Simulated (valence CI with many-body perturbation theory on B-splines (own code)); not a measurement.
Level structure of Fm LII

Level of theory: relativistic CI+MBPT: three valence electrons over a frozen Dirac-Fock core [Kr] 4d10, a basis of 7 s, 7 p, 7 d, 7 f, 4 g, 2 h functions for each j, with the one-electron correlation potential Σ1 (screened to all orders), the two-electron term Σ2, the three-electron term Σ3, Breit, model QED; selected single and double excitations, second order for the rest, scaled by the run's own slope (own B-spline code, finite nucleus).

The last digits are not significant, and no measured levels were compared; by estimate large intervals hold to a few tenths of a per cent, small ones and those within an open d or f shell to about a per cent. The list stops below the first excitations out of the core.

Levels 1 to 41 of 41, with energies above the lowest level, (4f5/2^3) J=9/2. "Leading %" is the weight of the configuration and term that name the level; weights of strongly mixed levels are sums over their largest components and can fall short. In the jj column 3d3/2^4 stands for four electrons in 3d with j = 3/2. Lifetimes count E1, E2, E3, M1 and M2 decay at the calculated energies, and are blank where another channel may lead or the interval is too uncertain; long ones can be off by a factor of two.

| No. | Configuration | Term | J | E (eV) | Leading % | g | Leading jj | Lifetime |
| --- | --- | --- | --- | --- | --- | --- | --- | --- |
| 1 | 4f3 | 4I° | 9/2 | 0.000 | 59 | 0.812 | 4f5/2^3 (98 %) |  |
| 2 | 4f3 | 2D° | 3/2 | 8.330 | 44 | 0.799 | 4f5/2^3 (98 %) |  |
| 3 | 4f3 | 4G° | 5/2 | 13.704 | 42 | 0.801 | 4f5/2^3 (96 %) | 19.2 ms |
| 4 | 4f3 | 4I° | 11/2 | 21.658 | 86 | 0.975 | 4f5/2^2 4f7/2 (99 %) | 6.38 μs |
| 5 | 4f3 | 2G° | 9/2 | 26.011 | 35 | 0.991 | 4f5/2^2 4f7/2 (98 %) | 10.3 μs |
| 6 | 4f3 | 2K° | 13/2 | 28.927 | 55 | 1.000 | 4f5/2^2 4f7/2 (94 %) | 337 μs |
| 7 | 4f3 | 4F° | 5/2 | 29.172 | 64 | 0.993 | 4f5/2^2 4f7/2 (99 %) | 11.8 μs |
| 8 | 4f3 | 4S° | 3/2 | 29.482 | 36 | 1.264 | 4f5/2^2 4f7/2 (99 %) | 12.7 μs |
| 9 | 4f3 | 2G° | 7/2 | 29.603 | 54 | 0.987 | 4f5/2^2 4f7/2 (99 %) | 39.9 μs |
| 10 | 4f3 | 2L° | 15/2 | 32.849 | 46 | 1.017 | 4f5/2^2 4f7/2 (95 %) | 3.85 ms |
| 11 | 4f3 | 4G° | 7/2 | 33.374 | 59 | 1.061 | 4f5/2^2 4f7/2 (97 %) | 9.77 μs |
| 12 | 4f3 | 4D° | 1/2 | 35.870 | 64 | 0.231 | 4f5/2^2 4f7/2 (99 %) | 13.3 μs |
| 13 | 4f3 | 4D° | 5/2 | 35.901 | 38 | 1.087 | 4f5/2^2 4f7/2 (98 %) | 9.95 μs |
| 14 | 4f3 | 4D° | 3/2 | 36.006 | 43 | 1.042 | 4f5/2^2 4f7/2 (97 %) | 27.6 μs |
| 15 | 4f3 | 2I° | 11/2 | 36.232 | 43 | 1.035 | 4f5/2^2 4f7/2 (98 %) | 152 μs |
| 16 | 4f3 | 2H° | 9/2 | 39.141 | 37 | 1.066 | 4f5/2^2 4f7/2 (89 %) | 187 μs |
| 17 | 4f3 | 4I° | 13/2 | 46.835 | 66 | 1.045 | 4f5/2 4f7/2^2 (95 %) | 3.97 μs |
| 18 | 4f3 | 4D° | 7/2 | 51.005 | 36 | 1.204 | 4f5/2^2 4f7/2 (59 %) | 13.4 μs |
| 19 | 4f3 | 2H° | 9/2 | 51.108 | 41 | 1.069 | 4f5/2 4f7/2^2 (98 %) | 4.69 μs |
| 20 | 4f3 | 4I° | 15/2 | 52.139 | 50 | 1.073 | 4f5/2 4f7/2^2 (89 %) |  |
| 21 | 4f3 | 2H° | 11/2 | 52.435 | 67 | 1.090 | 4f5/2 4f7/2^2 (96 %) | 8.23 μs |
| 22 | 4f3 | 2G° | 7/2 | 52.953 | 37 | 1.099 | 4f5/2 4f7/2^2 (79 %) | 6.85 μs |
| 23 | 4f3 | 4S° | 3/2 | 53.796 | 39 | 1.281 | 4f5/2 4f7/2^2 (98 %) |  |
| 24 | 4f3 | 2D° | 5/2 | 56.301 | 68 | 1.169 | 4f5/2 4f7/2^2 (98 %) | 8.00 μs |
| 25 | 4f3 | 4G° | 9/2 | 56.640 | 45 | 1.094 | 4f5/2 4f7/2^2 (95 %) | 5.65 μs |
| 26 | 4f3 | 2P° | 1/2 | 58.460 | 64 | 0.415 | 4f5/2 4f7/2^2 (99 %) | 8.35 μs |
| 27 | 4f3 | 2I° | 11/2 | 58.513 | 37 | 1.085 | 4f5/2 4f7/2^2 (97 %) | 9.72 μs |
| 28 | 4f3 | 2I° | 13/2 | 59.280 | 86 | 1.049 | 4f5/2 4f7/2^2 (99 %) | 14.2 μs |
| 29 | 4f3 | 2L° | 17/2 | 60.271 | 100 | 1.051 | 4f5/2 4f7/2^2 (100 %) | 15.5 μs |
| 30 | 4f3 | 2D° | 3/2 | 60.866 | 46 | 0.999 | 4f5/2 4f7/2^2 (98 %) |  |
| 31 | 4f3 | 2F° | 5/2 | 62.423 | 48 | 0.976 | 4f5/2 4f7/2^2 (99 %) | 3.56 μs |
| 32 | 4f3 | 2F° | 7/2 | 65.285 | 36 | 1.145 | 4f5/2 4f7/2^2 (80 %) | 7.58 μs |
| 33 | 4f3 | 2G° | 9/2 | 67.474 | 75 | 1.074 | 4f5/2 4f7/2^2 (90 %) |  |
| 34 | 4f3 | 2F° | 7/2 | 70.222 | 50 | 1.055 | 4f5/2 4f7/2^2 (92 %) | 10.4 μs |
| 35 | 4f3 | 2K° | 15/2 | 73.892 | 50 | 1.094 | 4f7/2^3 (94 %) | 3.88 μs |
| 36 | 4f3 | 2G° | 9/2 | 77.673 | 50 | 1.112 | 4f7/2^3 (94 %) | 3.80 μs |
| 37 | 4f3 | 2F° | 5/2 | 78.813 | 47 | 1.027 | 4f5/2 4f7/2^2 (71 %) |  |
| 38 | 4f3 | 2H° | 11/2 | 80.543 | 51 | 1.118 | 4f7/2^3 (96 %) | 3.69 μs |
| 39 | 4f3 | 2D° | 3/2 | 80.897 | 44 | 1.101 | 4f7/2^3 (99 %) | 3.57 μs |
| 40 | 4f3 | 2F° | 5/2 | 91.927 | 66 | 0.977 | 4f7/2^3 (70 %) | 3.78 μs |
| 41 | 4f3 | 2F° | 7/2 | 95.321 | 64 | 1.109 | 4f7/2^3 (91 %) | 2.57 μs |

The ionisation energy to 4f2 3H_4 of the next ion comes out as 2819.9 eV (NIST: 2760 ± 140 eV (theoretical)). All 41 levels together are meant to be complete up to 278.276 eV.

The calculation behind this needed 41 s (wall time) on one thread of Intel Xeon at 2.3 GHz. The host was shared, so the time is rough.
